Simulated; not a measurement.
Nudged elastic band run: CH$_{6}$ClGa

Input:

```yaml
crystal:
  periodic: [false, false, false]
  atoms:
    - { symbol: Ga, position_ang: [-0.064682, 0.230107, 0.087599] }
    - { symbol: H, position_ang: [-0.151143, 0.538159, 1.632554] }
    - { symbol: H, position_ang: [1.327506, 0.375394, -0.621798] }
    - { symbol: C, position_ang: [-1.721287, 0.034097, -0.953642] }
    - { symbol: H, position_ang: [-2.518862, -0.453215, -0.370872] }
    - { symbol: H, position_ang: [-2.087379, 1.036971, -1.238756] }
    - { symbol: H, position_ang: [-1.564286, -0.532819, -1.885147] }
    - { symbol: Cl, position_ang: [0.234833, -2.481158, 0.741802] }
    - { symbol: H, position_ang: [0.233199, -2.140736, 1.986561] }
basis:
  gaussian: { orbitals: def2-SVP }
hamiltonian:
  xc: r2scan
  dispersion: d4
neb:
  order_check: false
  images: 7
  f_tol: 0.05
  max_iterations: 60
  final_atoms:
    - { symbol: Ga, position_ang: [0.13413655, -0.58944544, -0.39523583] }
    - { symbol: H, position_ang: [-0.31167549, 0.23982504, 1.98176657] }
    - { symbol: H, position_ang: [1.45473954, 0.23344932, -0.39505124] }
    - { symbol: C, position_ang: [-1.68116224, -0.08584494, -0.89924103] }
    - { symbol: H, position_ang: [-2.41601145, -0.72841112, -0.39252386] }
    - { symbol: H, position_ang: [-1.89242999, 0.96926757, -0.66781677] }
    - { symbol: H, position_ang: [-1.80420989, -0.22335549, -1.98629307] }
    - { symbol: Cl, position_ang: [0.41182649, -2.69836734, 0.06784664] }
    - { symbol: H, position_ang: [-0.20731453, -0.51031761, 2.06484959] }
  initial_path:
    images:
      - { positions_ang: [[-0.064682, 0.230107, 0.087599], [-0.151143, 0.538159, 1.632554], [1.327506, 0.375394, -0.621798], [-1.721287, 0.034097, -0.953642], [-2.518862, -0.453215, -0.370872], [-2.087379, 1.036971, -1.238756], [-1.564286, -0.532819, -1.885147], [0.234833, -2.481158, 0.741802], [0.233199, -2.140736, 1.986561]] }
      - { positions_ang: [[-0.04806402, 0.17177648, 0.0655172], [-0.11117079, 0.40048128, 1.70422462], [1.33526089, 0.2803044, -0.66401513], [-1.72008299, 0.0277277, -0.96134742], [-2.4590361, -0.57008193, -0.46758866], [-2.14449378, 1.00005082, -1.09721798], [-1.55284328, -0.38364051, -1.93266828], [0.2013717, -2.46476749, 0.75337543], [0.18695737, -1.85505074, 1.97802123]] }
      - { positions_ang: [[-0.03144603, 0.11344595, 0.0434354], [-0.07119857, 0.26280355, 1.77589524], [1.34301578, 0.1852148, -0.70623226], [-1.71887898, 0.0213584, -0.96905285], [-2.3992102, -0.68694887, -0.56430533], [-2.20160857, 0.96313065, -0.95567995], [-1.54140056, -0.23446201, -1.98018956], [0.16791039, -2.44837698, 0.76494886], [0.14071575, -1.56936548, 1.96948146]] }
      - { positions_ang: [[-0.01482805, 0.05511543, 0.02135359], [-0.03122636, 0.12512583, 1.84756587], [1.35077067, 0.0901252, -0.74844939], [-1.71767497, 0.0149891, -0.97675827], [-2.33938431, -0.8038158, -0.66102199], [-2.25872335, 0.92621047, -0.81414193], [-1.52995784, -0.08528352, -2.02771084], [0.13444909, -2.43198648, 0.77652228], [0.09447412, -1.28368022, 1.96094169]] }
      - { positions_ang: [[0.00178993, -0.0032151, -0.00072821], [0.00874585, -0.01255189, 1.91923649], [1.35852556, -0.0049644, -0.79066652], [-1.71647096, 0.00861979, -0.9844637], [-2.27955841, -0.92068273, -0.75773865], [-2.31583814, 0.88929029, -0.67260391], [-1.51851512, 0.06389497, -2.07523213], [0.10098779, -2.41559597, 0.78809571], [0.0482325, -0.99799496, 1.95240192]] }
      - { positions_ang: [[0.03487659, -0.14977268, -0.09935511], [-0.07135948, 0.05054234, 1.93486901], [1.38257906, 0.05463903, -0.6917627], [-1.70764378, -0.01499639, -0.96315803], [-2.31367167, -0.87261483, -0.66643496], [-2.2099861, 0.90928461, -0.67140712], [-1.58993881, -0.00791764, -2.05299736], [0.17869746, -2.48628881, 0.60803344], [-0.01565426, -0.87607562, 1.98051384]] }
      - { positions_ang: [[0.06796324, -0.29633027, -0.19798202], [-0.15146482, 0.11363657, 1.95050153], [1.40663255, 0.11424246, -0.59285888], [-1.6988166, -0.03861257, -0.94185236], [-2.34778493, -0.82454693, -0.57513126], [-2.10413406, 0.92927893, -0.67021034], [-1.66136251, -0.07973026, -2.0307626], [0.25640714, -2.55698165, 0.42797118], [-0.07954101, -0.75415628, 2.00862575]] }
      - { positions_ang: [[0.10104989, -0.44288785, -0.29660892], [-0.23157015, 0.17673081, 1.96613405], [1.43068605, 0.17384589, -0.49395506], [-1.68998942, -0.06222875, -0.9205467], [-2.38189819, -0.77647902, -0.48382756], [-1.99828202, 0.94927325, -0.66901355], [-1.7327862, -0.15154287, -2.00852783], [0.33411681, -2.6276745, 0.24790891], [-0.14342777, -0.63223695, 2.03673767]] }
      - { positions_ang: [[0.13413655, -0.58944544, -0.39523583], [-0.31167549, 0.23982504, 1.98176657], [1.45473954, 0.23344932, -0.39505124], [-1.68116224, -0.08584494, -0.89924103], [-2.41601145, -0.72841112, -0.39252386], [-1.89242999, 0.96926757, -0.66781677], [-1.80420989, -0.22335549, -1.98629307], [0.41182649, -2.69836734, 0.06784664], [-0.20731453, -0.51031761, 2.06484959]] }
```

Run as:

```bash
$ dft run input.yaml --threads 2 --pin off --max-ram 3072MiB --backend cpu --events-out ev --progress --plain --runs-dir out
```

Output, in part (warnings, iteration lines, the closing report on the highest movable image, with atoms numbered from 0):

```
NEB end point (image 0): max|allowed force component| = 2.941e-2 eV/Å (the criterion of neb.relax_end_points is 1.000e-2)
NEB end point (image 8): max|allowed force component| = 1.685e-2 eV/Å (the criterion of neb.relax_end_points is 1.000e-2)
NEB iter   1: max|band force component| = 2.649e0 eV/Å  barrier→ = 0.8794 eV  barrier← = 1.9325 eV  Δτ_max = 0.2000 Å  (248 SCF iters)
NEB iter   2: max|band force component| = 1.126e0 eV/Å  barrier→ = 0.2190 eV  barrier← = 1.2720 eV  Δτ_max = 0.2000 Å  (206 SCF iters)
NEB iter   3: max|band force component| = 8.137e-1 eV/Å  barrier→ = 0.1146 eV  barrier← = 1.1676 eV  Δτ_max = 0.1996 Å  (198 SCF iters)
NEB iter   4: max|band force component| = 5.128e0 eV/Å  barrier→ = 0.5151 eV  barrier← = 1.5682 eV  Δτ_max = 0.0994 Å  (209 SCF iters)
NEB iter   5: max|band force component| = 3.699e-1 eV/Å  barrier→ = 0.1083 eV  barrier← = 1.1613 eV  CI = image 4  Δτ_max = 0.0954 Å  (199 SCF iters)
NEB iter   6: max|band force component| = 1.712e-1 eV/Å  barrier→ = 0.0859 eV  barrier← = 1.1389 eV  CI = image 4  Δτ_max = 0.1248 Å  (195 SCF iters)
NEB iter   7: max|band force component| = 1.324e-1 eV/Å  barrier→ = 0.0777 eV  barrier← = 1.1307 eV  CI = image 4  Δτ_max = 0.1526 Å  (200 SCF iters)
NEB iter   8: max|band force component| = 1.716e-1 eV/Å  barrier→ = 0.0762 eV  barrier← = 1.1293 eV  CI = image 4  Δτ_max = 0.0764 Å  (201 SCF iters)
NEB iter   9: max|band force component| = 4.047e-2 eV/Å  barrier→ = 0.0754 eV  barrier← = 1.1284 eV  CI = image 4  Δτ_max = 0.0000 Å  (393 SCF iters)
Total energy: -66022.05642816 eV, -2426.2658223776 hartree
Atom 0 at     0.001609    -0.035844    -0.005956 Å, force     0.001060     0.001623    -0.022053 eV/Å
Atom 1 at    -0.131621    -0.027761     1.656008 Å, force    -0.003430    -0.005292     0.021396 eV/Å
Atom 2 at     1.438886     0.338117    -0.457313 Å, force     0.009625     0.004361    -0.001206 eV/Å
Atom 3 at    -1.719334     0.001121    -0.922596 Å, force    -0.000401     0.024163     0.001225 eV/Å
Atom 4 at    -2.445329    -0.648862    -0.413375 Å, force    -0.004568    -0.009518     0.000465 eV/Å
Atom 5 at    -2.120675     1.027816    -0.929733 Å, force     0.005571    -0.003968     0.000539 eV/Å
Atom 6 at    -1.613398    -0.329753    -1.966734 Å, force    -0.006689    -0.009917    -0.002934 eV/Å
Atom 7 at     0.244091    -2.486604     0.853810 Å, force     0.004031    -0.011810    -0.001863 eV/Å
Atom 8 at     0.033670    -1.231430     1.564189 Å, force    -0.005200     0.010358     0.004431 eV/Å
Dipole moment:    -0.180964     0.273635    -0.072210 e Å
```

The forces met the threshold. A vibrational analysis at the climbing image gives one clearly imaginary mode, 423i cm⁻¹: a first-order saddle point. The orbitals stay closed-shell, which can raise the energy where a bond breaks towards radicals; this wasn't checked here.

Final band (atoms are numbered from 1 in the order of the input):

| image | path coordinate (Å) | energy (kJ/mol) | Ga1–H2 (Å) | Cl8–H9 (Å) | Ga1–Cl8 (Å) |
| --- | --- | --- | --- | --- | --- |
| 0 | 0.00 | 0.0 | 1.58 | 1.29 | 2.81 |
| 1 | 0.37 | 0.5 | 1.58 | 1.29 | 2.81 |
| 2 | 0.73 | 2.2 | 1.59 | 1.30 | 2.82 |
| 3 | 1.10 | 3.7 | 1.61 | 1.33 | 2.79 |
| 4 | 1.47 | 7.3 | 1.67 | 1.46 | 2.61 |
| 5 | 1.89 | -27.1 | 1.85 | 1.83 | 2.39 |
| 6 | 2.31 | -79.0 | 2.11 | 2.23 | 2.24 |
| 7 | 2.73 | -98.6 | 2.37 | 2.65 | 2.19 |
| 8 | 3.15 | -101.6 | 2.56 | 3.03 | 2.18 |

Time of the run: 4.4 min on 2 threads of Arm Neoverse V1, on a shared host, peak memory 0.15 GiB.
